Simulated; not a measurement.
Geometry (Å), basis aug-cc-pVTZ:
```xyz
7

F      0.53220     0.61565    -0.07009
H      0.09620     0.17872    -0.90953
H      0.26272     0.23648     0.86226
F     -0.09755    -0.26290     2.00853
H      0.23644     0.05855     2.82774
F     -0.46810    -0.39143    -1.93404
H     -0.29439    -0.12557    -2.82011
```

Output of a run of the program:

```
Functional definition: HF
integrals: 0.17 GiB planned
303 factors; integrals over basis functions are off by at most 9.0e-1 eV
502 factors; integrals over basis functions are off by at most 6.0e-1 eV
mean field: 0.58 GiB planned
mean field evaluation 1: about -8177.2216 eV, gradient 2.3e1 eV
mean field evaluation 2: about -8178.6433 eV, gradient 1.3e1 eV
mean field evaluation 4: about -8179.0831 eV, gradient 6.4e-1 eV
mean field evaluation 8: about -8179.0924 eV, gradient 2.3e-6 eV
mean field evaluation 16: about -8179.0494 eV, gradient 9.5e-1 eV
mean field evaluation 32: about -8179.0924 eV, gradient 2.3e-6 eV
mean field -8179.09241042 eV, -300.5761020948 hartree, gradient 2.3e-6 eV, S^2 0.750523; 6 other end points of the search recorded, 0 dependent functions left out
3 core orbitals not correlated
reference -8179.09241042 eV, -300.5761020948 hartree; 13, 12 occupied and 214, 215 virtual orbitals, 502 factors
second order -23.53139643 eV of doubles, -0.00000000 eV of singles
Total energy: -8202.62380685 eV, -301.4408649636 hartree
```

### Question
Write an input that produces this run.

### Answer
Several could match; the one computed here: 
Input:
```yaml
crystal:
  periodic: [false, false, false]
  atoms:
    - {symbol: F, position_ang: [0.53220193, 0.61564674, -0.07009052]}
    - {symbol: H, position_ang: [0.09619833, 0.17871984, -0.90952633]}
    - {symbol: H, position_ang: [0.26272477, 0.23647941, 0.86225648]}
    - {symbol: F, position_ang: [-0.09754500, -0.26290312, 2.00853203]}
    - {symbol: H, position_ang: [0.23644486, 0.05854649, 2.82773869]}
    - {symbol: F, position_ang: [-0.46809945, -0.39142964, -1.93403716]}
    - {symbol: H, position_ang: [-0.29438533, -0.12557155, -2.82010798]}
basis:
  gaussian:
    orbitals: aug-cc-pVTZ
    fitting: {mean_field: def2-universal-jkfit, correlation: aug-cc-pVTZ-RIFIT.json}
magnetization: {spin_polarized: true, initial_magnetization: 1}
correlation: {method: mp2, electrons: outside_noble_gas}
```
A basis named .json is the Basis Set Exchange file of that set.

This state (charge 0, doublet) is run at the relaxed geometry of the species with charge 1 and multiplicity 1.
